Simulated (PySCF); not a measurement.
# C3H4O, SMILES `[CH2]C([CH2])=O` (charge 0, multiplicity 3)

Computed with PBE-D3(BJ)/def2-TZVP // B3LYP-D3(BJ)/def2-TZVP (PySCF).

The highest occupied spin orbital is -5.70 eV and the dipole moment is 2.72 D. The total energy comes out as -191.6776 Ha and the cost is very roughly 2.9 core-minutes.

```xyz
8

C     -1.2629    -0.0360     0.1091
C      0.0674     0.4849     0.0108
C      1.2059    -0.3739    -0.1183
O      0.2414     1.7377     0.0388
H     -2.0828     0.6602     0.2050
H     -1.4660    -1.0981     0.0900
H      1.1119    -1.4509    -0.1470
H      2.1851     0.0761    -0.1884
```
Charge 0, spin multiplicity 3.
